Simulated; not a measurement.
silicon monoxide (OSi), singlet, geometry from GFN2-xTB.

The program was given this input:
Input:
```yaml
crystal:
  periodic: [false, false, false]
  atoms:
    - {symbol: Si, position_ang: [-0.00000000, -0.00000000, -0.54858235]}
    - {symbol: O, position_ang: [0.00000000, 0.00000000, 0.96001912]}
basis:
  gaussian:
    orbitals: pcseg-1.json
magnetization: {spin_polarized: false}
correlation: {method: ccsd_t, electrons: all}
```
The basis file holds pcseg-1 in the JSON format of the Basis Set Exchange.

**Question.** Estimate the number of basis functions that CCSD(T)/pcseg-1 returns for this input.

**Answer.** 32

**Question.** Predict the MP2 correlation energy from CCSD(T)/pcseg-1.

**Answer.** -0.2793 Eh

**Question.** Predict the coupled-cluster correlation energy (without the perturbative part) from CCSD(T)/pcseg-1.

**Answer.** -0.2822 Eh

**Question.** Give the total energy at the level CCSD(T)/pcseg-1.

**Answer.** -364.0407 Eh

**Question.** Estimate the T1 diagnostic that CCSD(T)/pcseg-1 returns for this input.

**Answer.** 0.019
